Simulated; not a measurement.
One change: `CBC[SiH2]S` becomes `S[SiH2]CCl`.

PBE0-D4/def2-TZVP geometries, multiplicity 1. Each molecule was computed in one conformer, which needn't be the lowest.

```tsv
property	`CBC[SiH2]S`
LUMO energy (B3LYP/def2-TZVPP) / eV	-0.98
HOMO energy (PBE0/def2-TZVPP) / eV	-7.38
size of the dipole moment (PBE/def2-TZVPP) / D	1.42
LUMO energy (PBE0/def2-TZVPP) / eV	-0.79
zero-point energy (PBE0-D4/def2-TZVP) / kJ/mol	270.4
HOMO energy (ωB97M-V/def2-TZVPP) / eV	-9.57
```

Q: What does the change do to each property? (Best estimate.)

A: The calculation gave: 
```
                                      property  `S[SiH2]CCl`   shift
           LUMO energy (B3LYP/def2-TZVPP) / eV         -0.33    0.65
            HOMO energy (PBE0/def2-TZVPP) / eV         -7.61   -0.23
size of the dipole moment (PBE/def2-TZVPP) / D          1.33   -0.09
            LUMO energy (PBE0/def2-TZVPP) / eV         -0.07    0.72
zero-point energy (PBE0-D4/def2-TZVP) / kJ/mol         144.8  -125.6
         HOMO energy (ωB97M-V/def2-TZVPP) / eV         -9.79   -0.22
```

With PBE0 the HOMO falls by 0.23 eV and the LUMO rises by 0.72 eV, so the gap widens by about 0.95 eV. PBE moves the HOMO by -0.20 eV and ωB97M-V by -0.22 eV. The zero-point energy changes by -125.6 kJ/mol with -15 modes. Dipoles are sizes alone; their direction can turn.

Positive LUMOs are unbound, so they and the gaps depend on the basis.

B3LYP here is the variant with VWN-RPA as its local correlation; programs differ in this.

Wall times of runs on species here (9 to 14 atoms): PBE0-D4/def2-TZVPP single point (2 runs), 3.5 to 5.5 s each; B97M-V/def2-TZVPP single point (2 runs), 7.5 to 15 s each; wB97M-V/def2-TZVPP single point (2 runs), 11 to 19 s each; PBE0-D4/def2-TZVP relaxation (2 runs), 26 to 69 s each; PBE0-D4/def2-TZVP vibrational analysis (2 runs), 2.1 to 4.5 min each. They ran on 2 to 4 threads of Arm Neoverse V2 or Intel Xeon Platinum 8488C. The hosts were shared, and the program was a development build.
